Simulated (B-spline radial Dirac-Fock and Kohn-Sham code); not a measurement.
# X-ray emission lines of Es

System: atomic einsteinium in the configuration 1s2 2s2 2p6 3s2 3p6 3d10 4s2 4p6 4d10 4f14 5s2 5p6 5d10 5f11 6s2 6p6 7s2.

The computed values come from an atomic code on a B-spline grid: multi-electron Dirac-Fock with separately optimised hole states, Breit and Lamb-shift corrections added in first order. A line energy is the difference of two single-hole energies; the list is a selection of electric-dipole transitions between resolved j subshells. Correlation and solid-state effects are left out.

```tsv
line	energy (eV)	wavelength (Å)	tabulated (eV)	difference (eV)
K-N3	137052.6	0.090465	137060.0	-7.4
K-N2	136699.2	0.090699	136713.0	-13.8
K-M3	133123.3	0.093135	133137.0	-13.7
K-M2	131826.0	0.094051	131838.0	-12.0
K-L3	118009.8	0.10506	118012.0	-2.2
K-L2	112528.3	0.11018	112531.0	-2.7
L1-O3	26523.7	0.46745	26527.0	-3.3
L2-O4	25716.9	0.48211	25723.0	-6.1
L1-N3	25452.2	0.48713	25446.0	+6.2
L1-N2	25098.7	0.49399	25099.0	-0.3
L2-N4	24831.2	0.49931	24836.0	-4.8
L2-N1	23975.7	0.51712	23982.0	-6.3
L1-M3	21522.9	0.57606	21523.0	-0.1
L2-M4	21245.3	0.58358	21248.0	-2.7
L3-O5	20248.8	0.61231	–	–
L1-M2	20225.5	0.61301	20224.0	+1.5
L3-O1	19943.8	0.62167	19950.0	-6.2
L3-N5	19412.8	0.63867	19419.0	-6.2
L3-N4	19349.6	0.64076	19355.0	-5.4
L2-M1	18875.8	0.65684	18884.0	-8.2
```

The tabulated energies are for the element in its standard state (xraylib 4.2 line table). The largest relative deviation is 0.04 %.
